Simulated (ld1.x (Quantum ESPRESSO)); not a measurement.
# Pseudopotential generation for Os: RRKJ, LDA (PZ), scalar-relativistic.

Os, norm-conserving RRKJ (Kleinman–Bylander form), made with ld1.x (Quantum ESPRESSO) 7.5 (LDA (PZ), scalar-relativistic). Core [Kr] 4d10 4f14, reference 5s2 5p6 5d6 6s2 6p0. Waves: 5s (bound): rc 1.25 bohr; 5p (bound): rc 1.40 bohr; 5d (bound): rc 1.50 bohr. Local part: the d channel. Core correction: a·sin(br)/r model core, default radius (core density twice the valence density).

Occupied shells without a wave of their own: 6s. They enter only through the test configuration that unscreens the potential, and ld1.x also counts them in the model core charge.

Does the generator finish with these settings?

No. ld1.x (Quantum ESPRESSO) 7.5 stopped with "compute_phi: phi has nodes before r_c": the RRKJ expansion in Bessel functions gave a pseudo-wave with a node inside its radius. Before that it printed "This function has    1 nodes for 0 < r <    1.245".

Timing: the calculation behind this lasted 0.11 s of wall time on one thread (processor not recorded).
